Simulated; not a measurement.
Values are calculated unless marked as measured or tabulated.
Si III, configuration [Ne] 3s2.

Level of theory: scalar-relativistic Kohn-Sham, LDA (Slater exchange, Perdew-Zunger correlation), spin-unpolarised, spherical densities, point nucleus (a radial shooting solver on a logarithmic mesh with Libxc functionals).

Energy parts (eV):
part                      energy
total                  -7835.245
kinetic                 7848.234
electron-nucleus      -18486.439
Hartree                 3322.108
exchange-correlation    -519.148

Orbitals (lengths in bohr, moments of r in powers of bohr; r(90%) holds 90 % of the orbital's charge):
| orbital | occ. | eigenvalue (eV) | <r> | r(90%) | <r^2> | <r^4> |
|---|---|---|---|---|---|---|
| 1s | 2 | -1800.423 | 0.1116 | 0.200 | 0.01678 | 0.0007292 |
| 2s | 2 | -160.0662 | 0.5697 | 0.898 | 0.3880 | 0.2789 |
| 2p | 6 | -116.9828 | 0.5370 | 0.903 | 0.3641 | 0.2954 |
| 3s | 2 | -28.6649 | 1.946 | 2.90 | 4.342 | 29.87 |
| 3p | 0 | -20.6588 | 2.220 | 3.36 | 5.707 | 53.34 |
| 3d | 0 | -10.7716 | 2.962 | 4.62 | 10.33 | 188.4 |
| 4s | 0 | -9.6062 | 4.575 | 6.59 | 23.67 | 813.4 |
| 4f | 0 | -3.8664 | 7.221 | 10.8 | 59.42 | 5623 |

The highest occupied level is 3s at -28.665 eV. For comparison, the ionisation energy in NIST's Atomic Spectra Database is 33.493 eV (measured). In exact Kohn-Sham theory the highest level is minus the ionisation energy, but local and semilocal functionals leave it too shallow, through self-interaction and a potential that decays too fast; potentials with the right tail come closer.

Cost: the calculation behind this took 0.06 s (wall time) on one thread (processor not recorded).
